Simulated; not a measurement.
The numbers below are computed, except where a source is named.
Species: the tungsten ion W3+. Configuration: [Xe] 4f14 5d2.5 5f0.5 (fractional occupations, a model configuration). Code: a radial shooting solver on a logarithmic mesh with Libxc functionals. Model: scalar-relativistic Kohn-Sham, PBE, spin-polarised, spherical densities, point nucleus; open shells are filled with parallel spins first (spin-orbit coupling, left out, can overturn this in heavy ions).

Radial electron density D(r) = 4 pi r^2 rho(r):

```
   r/bohr * D(r) (the largest magnitude, 136, reaches the edge; | marks zero)
 0.000927 |  *
 0.001277 |    *
 0.001744 |      *
 0.002383 |          *
 0.003281 |               *
 0.004483 |                      *
 0.006124 |                              *
 0.008367 |                                    *
  0.01152 |                                        *
  0.01574 |                                       *
   0.0215 |                                    *
  0.02961 |                                     *
  0.04046 |                                               *
  0.05527 |                                                      *
  0.07612 |                                                *
    0.104 |                                         *
   0.1421 |                                                *
   0.1941 |                                           *
   0.2673 |                          *
   0.3651 |                            *
   0.4988 |                          *
   0.6869 |             *
   0.9385 |       *
    1.282 |    *
    1.766 | *
    2.412 *
    3.295 *
    4.502 *
      6.2 *
     8.47 *
    11.57 *
```

D(r) has 4 maxima, at r = 0.0124, 0.0566, 0.158, 0.418 bohr, and minima at 0.0239, 0.102, 0.294 bohr, inside which lie 1.90, 11.10, 29.80 electrons.

The calculation behind this needed 0.36 s of wall time on one thread (processor not recorded).
